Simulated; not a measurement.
Ionisation of neutral rutherfordium, [Rn] 5f14 6d2 7s2, to [Rn] 5f14 6d1 7s2 as the strength of local exchange is varied. All-electron calculation, Dirac Kohn-Sham, Slater X-alpha exchange (alpha = 2/3 is LDA exchange), no correlation, spin-unpolarised, spherical densities, finite nucleus; open shells fill j = l - 1/2 first; Fermi nuclear charge, rms radius 5.95 fm (estimated from 0.836 A^(1/3) + 0.57 fm). Program: a radial shooting solver on a logarithmic mesh with Libxc functionals.

| alpha | E(Rf) (hartree) | exchange (hartree) | IE (eV) | -e of the level emptied (eV) | <r> of it (bohr) |
|---|---|---|---|---|---|
| 0.667 | -38683.3868 | -575.8332 | 5.159 | 1.643 (6d3/2) | 2.783 |
| 0.726 | -38734.3583 | -627.6498 | 5.690 | 2.051 (6d3/2) | 2.692 |
| 0.743 | -38749.0584 | -642.6065 | 5.848 | 2.175 (6d3/2) | 2.668 |
| 0.805 | -38802.7204 | -697.2541 | 6.440 | 2.647 (6d3/2) | 2.587 |
| 0.932 | -38912.8875 | -809.6833 | 7.732 | 3.712 (6d3/2) | 2.447 |

NIST Atomic Spectra Database: 6.02 +/- 0.04 eV (theoretical). The Delta-SCF value meets it near alpha = 0.76. Spin polarisation and multiplet splitting are left out, so open shells lie too high by an amount that depends on their filling.

Beside tabulated values, note that spin-unpolarised runs miss the spin-polarisation part of the exchange energy of open shells.

Time and hardware: 10 timed runs behind this needed 0.4 to 0.47 s of wall time each (median 0.43 s), on one thread (processor not recorded).
